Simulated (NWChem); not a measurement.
System: Al2Cl4F2; SMILES of its parts [F][Al]([Cl])[Cl].[Cl][Al]([F])[Cl]

The following NWChem deck was run.

```
start job
memory heap 200 mb stack 900 mb global 1100 mb
geometry units angstroms noautoz
  Al     0.000000     1.404960     0.000000
  Al     0.000000    -1.404960     0.000000
  F      0.000000     0.000000     1.168788
  Cl     1.836705     2.372237     0.000000
  Cl    -1.836705     2.372237     0.000000
  F      0.000000     0.000000    -1.168788
  Cl     1.836705    -2.372237     0.000000
  Cl    -1.836705    -2.372237     0.000000
end
basis spherical
  * library 6-31g*
end
dft
  xc xwpbe 1.00 cpbe96 1.0 hfexch 1.00
  cam 0.4 cam_alpha 0.0 cam_beta 1.0
  iterations 150
  mulliken
end
task dft energy
```

Structure relaxed at the PBE0/def2-SVP level.

**Question.** What results follow from this input? (LC-wPBE (HJS exchange hole, range parameter 0.4 per bohr)/6-31G* (spherical d).) Quantities: energy (Ha); highest occupied level (eV); orbital gap (eV).

**Answer.** 
- energy (Ha): -2524.80
- highest occupied level (eV): -12.52
- orbital gap (eV): 13.56
